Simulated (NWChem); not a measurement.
Species: BAsH6; SMILES of its parts B.[AsH3]

```xyz
8

B      0.0000     0.0000    -1.6954
H      0.8854     0.7938    -1.9632
H      0.2448    -1.1637    -1.9632
H     -1.1302     0.3699    -1.9632
As     0.0000     0.0000     0.3554
H      1.2564    -0.4157     1.0829
H     -0.9882    -0.8803     1.0829
H     -0.2682     1.2960     1.0829
```
Atoms are numbered in this order, from 1.

All runs use the structure optimised with PBE0/def2-SVP.

Task: Give the principal values of the shielding tensors (ppm) of B1, As5 from KT2/pcSseg-1, GIAO (NWChem), with their diamagnetic and paramagnetic parts as GIAO splits them.

Result: 
| atom | σ11 | σ22 | σ33 | isotropic | diamagnetic | paramagnetic |
|---|---|---|---|---|---|---|
| B1 | 139.6 | 139.6 | 153.0 | 144.0 | 192.6 | -48.6 |
| As5 | 1570.5 | 1570.5 | 1771.4 | 1637.5 | 2882.7 | -1245.3 |
